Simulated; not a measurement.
Cf74+, configuration [Ar] 3d6 (the NIST ground configuration).

Calculated with a radial shooting solver on a logarithmic mesh with Libxc functionals: non-relativistic Kohn-Sham, LDA (Slater exchange, Perdew-Wang correlation), spin-unpolarised, spherical densities, point nucleus; relativity is left out, which matters for an element this heavy.

Energy parts (eV):
part                       energy
total                  -651932.24
kinetic                 651861.06
electron-nucleus      -1374186.97
Hartree                  77337.18
exchange-correlation     -6943.51

Orbitals (lengths in bohr, moments of r in powers of bohr; r(max) is where P^2 peaks; r(90%) holds 90 % of the orbital's charge):
1s: occ. 2; eigenvalue (eV) -120086.2; r(90%) 0.0274; r(max) 0.01025
2s: occ. 2; eigenvalue (eV) -25561.73; r(90%) 0.0979; r(max) 0.05520
2p: occ. 6; eigenvalue (eV) -24998.32; r(90%) 0.0868; r(max) 0.04266
3s: occ. 2; eigenvalue (eV) -10085.49; r(90%) 0.221; r(max) 0.1452
3p: occ. 6; eigenvalue (eV) -9835.765; r(90%) 0.213; r(max) 0.1355
3d: occ. 6; eigenvalue (eV) -9402.417; r(90%) 0.188; r(max) 0.1045

The highest occupied level is 3d at -9402.4 eV. Summed over all electrons, <r^2> = 0.3338 bohr^2, which gives a Langevin (diamagnetic) susceptibility term of -0.264 x 10^-6 cm^3/mol. For comparison, the ionisation energy in NIST's Atomic Spectra Database is 9480 eV (theoretical). In exact Kohn-Sham theory the highest level is minus the ionisation energy, but local and semilocal functionals leave it too shallow, through self-interaction and a potential that decays too fast; potentials with the right tail come closer. The density falls to 0.001 e/bohr^3 at r = 0.48 bohr. The electron density at the nucleus is 6.768e+05 e/bohr^3.

Beside tabulated values, note that spin-unpolarised runs miss the spin-polarisation part of the exchange energy of open shells.

Time and hardware: the calculation behind this took 0.05 s of wall time on one thread (processor not recorded).
